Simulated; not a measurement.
Reaction (redistribution): `[CH3][In]([CH3])[F]` + `CO[SiH2]OC` → `C[O][In]([CH3])[F]` + `CO[SiH2]C`

Program: an electronic-structure code. Geometries: PBE0-D4/def2-TZVP. ΔE: electronic, gas phase. CBS: MP2 limit from def2 TZ/QZ plus the TZ coupled-cluster correction, frozen cores. Functionals use def2-TZVPP. def2 core potentials past Kr. For In outer-core shells are correlated without core-valence functions, which leaves a few kJ/mol of doubt a bond. One conformer a species, not always the lowest.

`[CH3][In]([CH3])[F]`:

Z-matrix (Å, degrees):
```
C
In 1 2.131
H 1 1.089 2 112.3
H 1 1.091 2 108.6 3 121.3
H 1 1.091 2 108.5 3 -121.3
C 2 2.131 1 144.4 3 -0.6
F 2 1.980 1 107.8 3 179.5
H 6 1.091 2 108.5 1 -121.2
H 6 1.089 2 112.3 1 0.1
H 6 1.091 2 108.5 1 121.4
```

`CO[SiH2]OC`:

Z-matrix (Å, degrees):
```
C
O 1 1.410
H 1 1.095 2 111.2
H 1 1.096 2 111.6 3 121.2
H 1 1.091 2 108.4 3 -119.3
Si 2 1.636 1 123.5 3 -75.6
O 6 1.636 2 113.5 1 66.6
H 6 1.482 2 110.4 1 -50.3
H 6 1.483 2 104.4 1 -173.1
C 7 1.410 6 123.5 2 66.6
H 10 1.095 7 111.2 6 -75.6
H 10 1.091 7 108.4 6 165.1
H 10 1.096 7 111.7 6 45.6
```

`C[O][In]([CH3])[F]`:

Cartesian coordinates in Å:
```
C -0.371 2.182 -0.964
O -0.860 0.942 -0.509
In 0.312 -0.452 0.232
C -0.067 -2.390 0.993
F 2.135 0.279 0.171
H 0.715 2.286 -0.861
H -0.844 2.995 -0.400
H -0.625 2.314 -2.022
H -0.821 -2.332 1.777
H 0.860 -2.797 1.393
H -0.435 -3.026 0.189
```

`CO[SiH2]C`:

```xyz
12

C    -1.569   -1.050   -0.205
O    -1.139   -0.022    0.652
Si    0.450    0.321    0.910
C     1.296    0.978   -0.616
H    -2.645   -1.182   -0.073
H    -1.075   -2.003    0.024
H    -1.380   -0.806   -1.257
H     1.157   -0.916    1.359
H     0.463    1.330    1.997
H     1.298    0.241   -1.423
H     2.338    1.224   -0.390
H     0.805    1.884   -0.979
```

| level | ΔE (kJ/mol) |
| --- | --- |
| ωB97X-V | 66.4 |
| BLYP | 62.8 |

Q: What does CCSD(T)/CBS give? (An estimate is asked.)

A: Computed: +66.7 kJ/mol. The listed levels differ from it by -0.3, -3.9 kJ/mol.

Largest T1 diagnostic among the species: 0.016.

Leaving LDA and LC-ωPBE aside and taking each functional with its dispersion term where it has one, the values, not all of them listed here, spread over 16.3 kJ/mol, from revPBE-D4 to BHLYP-D4. LDA lies +7.1 kJ/mol from PBE without D4. From BLYP to BHLYP (50 % exact exchange), in def2-TZVPP and without D4, ΔE moves by +11.6 kJ/mol.

CCSD(T)/CBS has its own doubt, a few kJ/mol and more with outer-core shells, so smaller differences from it don't rank the levels.

Wall-clock times of runs on species here (10 to 13 atoms): revPBE-D4/def2-TZVPP single point (4 runs), 1.6 to 2.3 s each; LC-wPBE/def2-TZVPP single point (3 runs), 1.9 to 3.1 s each; PBE0-D4/def2-TZVPP single point (4 runs), 2.2 to 3.3 s each; wB97X-V/def2-TZVPP single point (4 runs), 6 to 8 s each; PBE0-D4/def2-TZVP relaxation (4 runs), 20 to 67 s each; CCSD(T)/def2-TZVPP single point (4 runs), 1.7 to 5.6 min each. They ran on 4 threads of Arm Neoverse V2 or Intel Xeon Platinum 8259CL. The hosts were shared, so the times are rough. The program was a development build.
